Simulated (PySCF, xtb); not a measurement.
In(H)(F)2(OMe2) (C₂H₇F₂InO), SMILES COC.[InH]([F])[F] (of its parts, which are bonded in the computed structure), neutral, multiplicity 1.

Harmonic wavenumbers (cm⁻¹) from xtb with GFN2-xTB at its own minimum, in rising order: 45, 82, 97, 112, 127, 148, 177, 216, 296, 329, 341, 350, 387, 426, 928, 1062, 1100, 1120, 1149, 1213, 1394, 1404, 1443, 1454, 1455, 1467, 1737, 2923, 2934, 2939, 2941, 2994, 2999.

### Question
What does PySCF with PBE-D3(BJ)/def2-SVP give at its own minimum? (The exact figures need the calculation; the answer reports its results.)

### Answer
30, 92, 130, 150, 158, 184, 209, 215, 301, 394, 412, 429, 558, 565, 898, 1069, 1114, 1138, 1159, 1228, 1388, 1397, 1409, 1422, 1426, 1437, 1805, 2950, 2956, 3044, 3055, 3083, 3102. Paired by order, the mean absolute difference is 45 cm⁻¹ and the zero-point energies are 54.0 and 55.6 kcal/mol.
